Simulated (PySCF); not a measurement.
One of the candidates below gave these computed data.

All candidates are C5H11FO.

| technique | computed result |
| --- | --- |
| UV, first state | lowest singlet excitation: 6.80 eV (182 nm, f = 0.004) [TDDFT B3LYP/def2-SVPD] |
| 1H NMR | chemical shifts (computed TMS as zero) by class: 5.00 (1 H), 4.71 (1 H), 3.58 (3 H), 3.47 (1 H), 1.70 (1 H), 1.31 (1 H), 1.16 (3 H) ppm [GIAO PBE0/pcSseg-1] |
| Polarisability | 68.8 au [B3LYP/def2-SVPD] |
| 13C NMR | chemical shifts (computed TMS as zero) by class: 82.7 (1 C), 75.5 (1 C), 58.8 (1 C), 43.9 (1 C), 19.8 (1 C) ppm [GIAO PBE0/pcSseg-1] |
| Triplet | lowest triplet excitation (Tamm–Dancoff): 6.70 eV [TDA B3LYP/def2-SVPD] |
| Rotational structure | rotational constants A, B, C: 3.651, 1.617, 1.321 GHz [GFN2-xTB] |
| Dipole | 1.39 D [B3LYP/def2-SVPD] |
| NMR, other nuclei | isotropic shieldings of nuclei other than C and H, by class: 297 (1 O), 425 (1 F) ppm [GIAO PBE0/pcSseg-1] |

Gas-phase values; electronic properties from PySCF, density fitting. Levels stand in brackets. Geometry: GFN2-xTB, one conformer, isolated molecule. Each NMR value is the plain mean over a class of atoms that symmetry, rotation or inversion makes alike.

Task: Which candidate is it?
A. `COCC[C@@H](C)F`
B. `CC[C@H](F)COC`
C. `CO[C@H](C)CCF`

Result: C. It is `CO[C@H](C)CCF`. Numbering: `[CH3:1][O:2][C@H:3]([CH3:4])[CH2:5][CH2:6][F:7]`. Its formula, C5H11FO, gives 0 degrees of unsaturation, so no ring and no π bond. 5 carbons fall into 5 classes; from least to most shielded: sp3 C–F carbon [C6] (82.7 ppm), sp3 carbon bound to oxygen [C3] (75.5 ppm), methoxy carbon [C1] (58.8 ppm), chain CH2 carbon [C5] (43.9 ppm), methyl carbon [C4] (19.8 ppm). Hydrogen classes from least to most shielded: 1 H on an sp3 C–F carbon, C6 (5.00 ppm), 1 H on an sp3 C–F carbon, C6 (4.71 ppm), 3 H on a methoxy carbon, C1 (3.58 ppm, a mean of values up to 0.7 ppm apart in this geometry), 1 H on an sp3 carbon bound to oxygen, C3 (3.47 ppm), 1 H on a chain CH2 carbon, C5 (1.70 ppm), 1 H on a chain CH2 carbon, C5 (1.31 ppm), 3 H on a methyl carbon, C4 (1.16 ppm, a mean of values up to 1.1 ppm apart in this geometry). The other shieldings belong to: 297 ppm, ether oxygen [O2]; 425 ppm, alkyl fluorine [F7]. The optimised geometry has point group C1 and is an asymmetric top.

The others, at the same levels:
- `COCC[C@@H](C)F` fails: its computed 13C shifts are 88.9 (1 C), 72.1 (1 C), 61.6 (1 C), 42.4 (1 C), 24.1 (1 C) ppm, 1H shifts are 5.01 (1 H), 3.67 (1 H), 3.56 (3 H), 3.48 (1 H), 1.59 (1 H), 1.52 (1 H), 1.32 (3 H) ppm and rotational constant A is 5.401 GHz (against 3.651 GHz).
- `CC[C@H](F)COC` fails: its computed 13C shifts are 103.0 (1 C), 81.4 (1 C), 61.4 (1 C), 30.2 (1 C), 12.7 (1 C) ppm, 1H shifts are 4.65 (1 H), 3.76 (1 H), 3.64 (3 H), 3.55 (1 H), 1.52 (1 H), 1.19 (1 H), 1.17 (3 H) ppm and rotational constant A is 5.974 GHz (against 3.651 GHz).

Each candidate is one conformer, not necessarily the lowest. The conformers computed, where there is a choice (atom-mapped SMILES and torsion angles):
- `[CH3:1][O:2][C@H:3]([CH3:4])[CH2:5][CH2:6][F:7]`: C1–O2–C3–C4 -79°, O2–C3–C5–C6 -66°, C3–C5–C6–F7 -69°
- `[CH3:1][O:2][CH2:3][CH2:4][C@@H:5]([CH3:6])[F:7]`: C1–O2–C3–C4 176°, O2–C3–C4–C5 -69°, C3–C4–C5–C6 173°
- `[CH3:1][CH2:2][C@H:3]([F:4])[CH2:5][O:6][CH3:7]`: C1–C2–C3–F4 -61°, C2–C3–C5–O6 -155°, C3–C5–O6–C7 -73°

Wall time of the runs with 18 atoms in the input: PBE0/pcSseg-1 NMR shielding (3 runs), 19 to 49 s each; TDDFT B3LYP/def2-SVPD (2 runs), 39 to 89 s each. They ran on one thread of Arm Neoverse N1 (where recorded). This isn't a like-for-like benchmark. Some hosts were shared with other jobs.
